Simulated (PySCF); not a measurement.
Match the calculated data to a structure.

All candidates are C5H14OSi3.

* 13C NMR: chemical shifts (computed TMS as zero) by class: 106.8 (1 C), 84.6 (1 C), 3.1 (3 C) ppm [GIAO PBE0/pcSseg-1]
* Rotational structure: rotational constants A, B, C: 1.349, 0.581, 0.503 GHz [GFN2-xTB]
* Dipole: 0.69 D [PBE0/pcSseg-1]
* 1H NMR: chemical shifts (computed TMS as zero) by class: 5.64 (2 H), 4.28 (2 H), 1.96 (1 H), 0.15 (9 H) ppm [GIAO PBE0/pcSseg-1]
* NMR, other nuclei: isotropic shieldings of nuclei other than C and H, by class: 306 (1 O), 337 (1 Si), 381 (1 Si), 453 (1 Si) ppm [GIAO PBE0/pcSseg-1]

Gas-phase values; electronic properties from PySCF, density fitting. Levels stand in brackets. Geometry: GFN2-xTB, one conformer, isolated molecule. NMR values are class means; diastereotopic atoms form classes of their own.

Question: Which candidate is it?
A. `C#CC[C@@H](C)[Si@H]([SiH3])O[SiH3]`
B. `COCC1=C[SiH2]C1([SiH3])[SiH3]`
C. `C#C[SiH2][SiH2]O[Si](C)(C)C`

Answer: C. It is `C#C[SiH2][SiH2]O[Si](C)(C)C`. Numbering: `[CH:1]#[C:2][SiH2:3][SiH2:4][O:5][Si:6]([CH3:7])([CH3:8])[CH3:9]`. Its formula, C5H14OSi3, gives 2 degrees of unsaturation: 0 rings and 2 π bonds in the structure found. 5 carbons fall into 3 classes; from least to most shielded: terminal alkyne carbon [C1] (106.8 ppm), alkyne carbon [C2] (84.6 ppm), Si-methyl carbon [C7/C8/C9] (3.1 ppm, 3 C, up to 2.2 ppm apart in this geometry). Hydrogen classes from least to most shielded: 2 H on an oxygen-bound silicon, Si4 (5.64 ppm), 2 H on an SiH2 silicon, Si3 (4.28 ppm), 1 H on a terminal alkyne carbon, C1 (1.96 ppm), 9 H on 3 Si-methyl carbons, C7/C8/C9 (0.15 ppm, a mean of values up to 0.7 ppm apart in this geometry). The other shieldings belong to: 306 ppm, siloxane oxygen [O5]; 337 ppm, oxygen-bound silicon [Si6]; 381 ppm, oxygen-bound silicon [Si4]; 453 ppm, SiH2 silicon [Si3]. The optimised geometry has point group C1 and is an asymmetric top.

The others, at the same levels:
- `COCC1=C[SiH2]C1([SiH3])[SiH3]` fails: it has 5 carbon classes against 3; its computed 13C shifts are 177.4 (1 C), 125.6 (1 C), 77.6 (1 C), 59.8 (1 C), 12.1 (1 C) ppm, 1H shifts are 5.74 (1 H), 4.86 (2 H), 4.11 (2 H), 4.09 (6 H), 3.59 (3 H) ppm and rotational constant A is 1.288 GHz (against 1.349 GHz).
- `C#CC[C@@H](C)[Si@H]([SiH3])O[SiH3]` fails: it has 5 carbon classes against 3; its computed 13C shifts are 88.0 (1 C), 77.7 (1 C), 27.5 (1 C), 23.5 (1 C), 19.2 (1 C) ppm, 1H shifts are 6.03 (1 H), 5.13 (3 H), 3.35 (3 H), 2.42 (1 H), 2.05 (1 H), 1.65 (1 H), 1.46 (1 H), 1.19 (3 H) ppm and rotational constant A is 1.226 GHz (against 1.349 GHz).

Each candidate is one conformer, not necessarily the lowest. The conformers computed, where there is a choice (atom-mapped SMILES and torsion angles):
- `[CH:1]#[C:2][SiH2:3][SiH2:4][O:5][Si:6]([CH3:7])([CH3:8])[CH3:9]`: C2–Si3–Si4–O5 76°, Si3–Si4–O5–Si6 -29°, Si4–O5–Si6–C7 106°
- `[CH3:1][O:2][CH2:3][C:4]1=[CH:5][SiH2:6][C:7]1([SiH3:8])[SiH3:9]`: C1–O2–C3–C4 168°, O2–C3–C4–C5 130°
- `[CH:1]#[C:2][CH2:3][C@@H:4]([CH3:5])[Si@H:6]([SiH3:7])[O:8][SiH3:9]`: C2–C3–C4–C5 175°, C3–C4–Si6–Si7 -65°, C4–Si6–O8–Si9 46°

Timing: 3 timed runs behind this (PBE0/pcSseg-1 NMR shielding; inputs of 23 atoms) took 93 s to 2.4 min of wall time each, on one thread of Arm Neoverse N1 or Arm Neoverse V2. The hosts were shared with other jobs.
